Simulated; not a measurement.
Species: Au4+. Configuration: [Xe] 4f14 5d6 6d1 (not the ground configuration). All-electron calculation, Dirac Kohn-Sham, PBEsol, spin-unpolarised, spherical densities, point nucleus; open shells are shared between the two j in proportion to 2j + 1. Program: a radial shooting solver on a logarithmic mesh with Libxc functionals.

Radial electron density D(r) = 4 pi r^2 rho(r):

```
   r/bohr * D(r) (the largest magnitude, 145, reaches the edge; | marks zero)
 0.002171 |           *
 0.002966 |                *
 0.004052 |                        *
 0.005491 |                               *
 0.007502 |                                      *
  0.01017 |                                          *
  0.01389 |                                         *
  0.01898 |                                      *
  0.02572 |                                      *
  0.03513 |                                              *
  0.04761 |                                                      *
  0.06505 |                                                   *
  0.08887 |                                           *
   0.1204 |                                                *
   0.1645 |                                                *
    0.223 |                                *
   0.3046 |                             *
   0.4162 |                               *
    0.564 |                  *
   0.7706 |         *
    1.044 |      *
    1.427 |  *
    1.949 |*
    2.642 *
    3.609 *
    4.891 *
    6.682 *
```

D(r) has 4 maxima, at r = 0.0114, 0.0520, 0.144, 0.375 bohr, and minima at 0.0224, 0.0925, 0.266 bohr, inside which lie 2.04, 11.02, 30.03 electrons.

Time and hardware: the run behind this took 0.27 s (wall time) on one thread (processor not recorded).
